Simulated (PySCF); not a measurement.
Ligands exchanged one at a time, Sn Cl-OCH3. Isolated molecules, 0 K electronic values unless said otherwise. One relaxed conformer stands for each flexible species; it need not be the lowest. Strings in code marks are SMILES.

The S1 excitation (TDA) from two functionals at the same geometries (PBE0-D3(BJ)/def2-SVP), both in PySCF: PBE-D3(BJ)/def2-TZVP and TPSSh-D3(BJ)/def2-TZVP. Excitations are Tamm–Dancoff values on a coarser integration grid. The basis has no diffuse functions, so Rydberg states are missing or too high.

```
species                                                                                                   PBE-D3(BJ)/def2-TZVP (eV)
--------------------------------------------------------------------------------------------------------  -------------------------
1 of 4 Cl replaced by OCH3 (`C[O][Sn]([Cl])([Cl])[Cl]`)                                                                        3.30
2 of 4 Cl replaced by OCH3 (`C[O][Sn]([Cl])([Cl])[O]C` (C–O–Sn–Cl torsion 65°, Cl–Sn–O–C torsion -168°))                       3.49
3 of 4 Cl replaced by OCH3 (`C[O][Sn]([Cl])([O]C)[O]C`)                                                                        3.73
4 of 4 Cl replaced by OCH3                                                                                                     3.79
```

Q: What does TPSSh-D3(BJ)/def2-TZVP give for each?

A: 
- 1 of 4 Cl replaced by OCH3 (`C[O][Sn]([Cl])([Cl])[Cl]`): 3.89
- 2 of 4 Cl replaced by OCH3 (`C[O][Sn]([Cl])([Cl])[O]C` (C–O–Sn–Cl torsion 65°, Cl–Sn–O–C torsion -168°)): 4.09
- 3 of 4 Cl replaced by OCH3 (`C[O][Sn]([Cl])([O]C)[O]C`): 4.34
- 4 of 4 Cl replaced by OCH3: 4.45
Over these rows, drawn at random from the members with no instability flagged (it was tested for open shells, ions and some series alone), PBE minus TPSSh-D3(BJ): mean -0.62 eV, from -0.66 eV to -0.59 eV.
